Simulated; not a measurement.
Mo4+, configuration [Kr] 4d2 (the NIST ground configuration). All-electron calculation, Dirac Kohn-Sham, PBEsol, spin-unpolarised, spherical densities, finite nucleus; open shells fill j = l - 1/2 first; Fermi nuclear charge, rms radius 4.4091 fm. Program: a radial shooting solver on a logarithmic mesh with Libxc functionals.

Unscreened Slater integrals over Kohn-Sham orbitals (cm^-1). Large and small components are both included. Empty in this configuration: 4d5/2.

integral,value
"F0(4d3/2,4d3/2)",131110
"F2(4d3/2,4d3/2)",67079
"F0(4d3/2,4p3/2)",144770
"F2(4d3/2,4p3/2)",72674
"G1(4d3/2,4p3/2)",91265
"G3(4d3/2,4p3/2)",56128
"F0(4d3/2,4p1/2)",145940
"G1(4d3/2,4p1/2)",90597
"F0(4d3/2,4s1/2)",149880
"G2(4d3/2,4s1/2)",66452
"F0(4d3/2,4d5/2)",130680
"F2(4d3/2,4d5/2)",66869
"G2(4d3/2,4d5/2)",66846
"G4(4d3/2,4d5/2)",44178
"F0(4p3/2,4p3/2)",164230
"F2(4p3/2,4p3/2)",86757
"F0(4p3/2,4p1/2)",166030
"G2(4p3/2,4p1/2)",87526
"F0(4p3/2,4s1/2)",172050
"G1(4p3/2,4s1/2)",116660
"F0(4p3/2,4d5/2)",144170
"F2(4p3/2,4d5/2)",72218
"G1(4p3/2,4d5/2)",90514
"G3(4p3/2,4d5/2)",55658
"F0(4p1/2,4p1/2)",167900
"F0(4p1/2,4s1/2)",174180
"G1(4p1/2,4s1/2)",118990
"F0(4p1/2,4d5/2)",145320
"G3(4p1/2,4d5/2)",55135
"F0(4s1/2,4s1/2)",181340
"F0(4s1/2,4d5/2)",149200
"G2(4s1/2,4d5/2)",65681
"F0(4d5/2,4d5/2)",130250
"F2(4d5/2,4d5/2)",66666
"F4(4d5/2,4d5/2)",44061

Timing: the calculation behind this took 0.1 s of wall time on one thread (processor not recorded).
